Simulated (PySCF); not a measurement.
**MP2, SCS-MP2 and SOS-MP2 from spin components**

System: CH3O2, charge +1, singlet, at a GFN2-xTB geometry. Level: MP2/def2-SVP in PySCF. Sums are taken with unrounded values, so a last digit can differ.

Input for PySCF:
```python
from pyscf import gto, scf, mp

mol = gto.M(
    atom='''
O    -1.05434669   -0.40745506   -0.12561844
C    -0.10444344    0.40406092   -0.04683357
O     1.11194808    0.18461227    0.15144752
H    -0.91558100   -1.37692343   -0.02991756
H    -0.37817902    1.46306326   -0.16957957
H     1.45960960   -0.72776304    0.27386588
''',
    basis='def2-svp',
    charge=1,
    verbose=4,
    max_memory=1800,
)

mf = scf.RHF(mol)
mf.kernel()

pt = mp.MP2(mf, frozen=3)
pt.kernel()
print('E(MP2) = %.10f' % pt.e_tot)
```

It gave an SCF energy of -188.915978 Eh, a same-spin correlation energy of -0.127476 Eh and an opposite-spin one of -0.361262 Eh.

Question: Work out the MP2, SCS-MP2 (6/5 and 1/3) and SOS-MP2 (1.3 and 0) correlation and total energies.

Answer: MP2: -0.361262 + (-0.127476) = -0.488739 Eh, total -189.404716 Eh, as the program printed. SCS-MP2: 1.2 × (-0.361262) + (-0.127476)/3 = -0.476007 Eh, total -189.391985 Eh. SOS-MP2: 1.3 × (-0.361262) = -0.469641 Eh, total -189.385619 Eh. Opposite spins carry 74 % of the MP2 correlation; same-spin pairs are already kept apart by exchange.
